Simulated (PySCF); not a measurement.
Geometry (Å), X unknown:
```
atom      x      y      z
  X1  -1.29  -1.32   0.01
  F2  -0.88  -0.92   1.88
  F3  -0.91  -0.90  -1.86
  N4   1.10  -0.92   0.01
  C5   1.40   0.47  -0.36
  C6   0.44   1.41   0.35
  N7  -0.94   1.08   0.00
  H8   1.40  -1.12   0.97
  H9   1.58  -1.57  -0.61
 H10   2.44   0.76  -0.13
 H11   1.26   0.55  -1.45
 H12   0.54   1.29   1.44
 H13   0.71   2.45   0.11
 H14  -1.16   1.37  -0.96
 H15  -1.60   1.55   0.62
 F16  -3.19  -0.99   0.02
 F17  -0.93  -3.21   0.00
```

Total charge 0, multiplicity 1, PBE0-D3(BJ)/def2-SVP geometry.

GIAO shieldings of the other atoms, PBE0, x2c-TZVPall-2c with free s on X and pcSseg-1 elsewhere, two-component X2C with screened spin–orbit coupling, gas phase (PySCF).

```
          atoms  spin-free (ppm)  with spin–orbit (ppm)
          F2/F3             91.7                   92.3
        F16/F17             43.5                   43.0
          N4/N7            211.0                  210.4
          C5/C6            140.9                  141.4
  H8/H9/H14/H15            29.48                  29.50
H10/H11/H12/H13            28.37                  28.36
```

The difference holds spin–orbit coupling and the nuclei's own spin-dependent field terms, which count from fluorine on.

Problem. What is X, and roughly what is its own shielding with spin–orbit coupling?

Solution. X is zirconium (Zr); σ = 2265 ppm at X1. The compound is ZrF4(en) (SMILES [F][Zr]1([F])([F])([F])<-[NH2]CC[NH2]->1).

Timing: of two timed runs behind this (inputs of 17 atoms), the shorter took 3.6 min of wall time and the longer 11 min, on one thread of AMD EPYC 7R43. The hosts were shared, so the times are rough.
